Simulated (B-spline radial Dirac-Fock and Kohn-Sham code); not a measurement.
# Photoionisation of radon ions at W Kα (59318.2 eV)

The computed values come from an atomic code on a B-spline grid: Dirac-Hartree-Slater photoionisation with all multipoles and Dirac-Fock thresholds. Cross sections in kb; a dash marks an empty subshell or a threshold above the photon energy.

```csv
ion,configuration,total,3s,3p1/2,4d5/2,5d3/2,6s
Rn,[Xe] 4f14 5d10 6s2 6p6,1.935,0.130,0.0931,0.00392,0.000595,0.00133
Rn⁴⁺,[Xe] 4f14 5d10 6s2 6p2,1.935,0.130,0.0931,0.00392,0.000606,0.00158
Rn⁶⁺,[Xe] 4f14 5d10 6s2,1.935,0.130,0.0931,0.00392,0.000618,0.00176
```
